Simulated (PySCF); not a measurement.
Al2(mu-Me)2(F)4 (C₂H₆Al₂F₄), SMILES [CH3][Al]([F])[F].[CH3][Al]([F])[F] (of the two monomers; the molecule is their bridged dimer), neutral, multiplicity 1. Atoms are numbered in the order given.

```xyz
14

Al     1.2633     0.0000     0.0041
Al    -1.2633     0.0000     0.0041
C      0.0000     1.6554    -0.0977
H      0.8478     2.1198     0.4454
H     -0.8478     2.1198     0.4454
H      0.0000     2.0532    -1.1246
F      2.0414     0.0000     1.4762
F      2.1698     0.0000    -1.3910
C      0.0000    -1.6554    -0.0977
H     -0.8478    -2.1198     0.4454
H      0.8478    -2.1198     0.4454
H      0.0000    -2.0532    -1.1246
F     -2.0414     0.0000     1.4762
F     -2.1698     0.0000    -1.3910
```

Coordinates come from a r2SCAN-D4/def2-SVP optimisation. The isomer is the one that the SMILES or the coordinates give; other isomers of the formula were not compared.

Calculation: PBE0/pcSseg-1 (PySCF).

GIAO shieldings, no solvent; atoms listed in one row are averaged. δ = σ(ref) − σ: ¹³C against TMS (σ = 186.3 ppm); ¹H against TMS (σ = 31.56 ppm); ¹⁹F against CFCl3 (σ = 167.2 ppm), references at their B3LYP-D3(BJ)/def2-TZVP geometries, non-relativistic.

Computed chemical shifts:
| nucleus | atoms | count | δ (ppm) |
|---|---|---|---|
| ¹³C | C3, C9 | 2 | -7.7 |
| ¹H | H10, H11, H5, H4 | 4 | 1.18 |
| ¹H | H12, H6 | 2 | 0.65 |
| ¹⁹F | F13, F7 | 2 | -182.4 |
| ¹⁹F | F8, F14 | 2 | -202.2 |
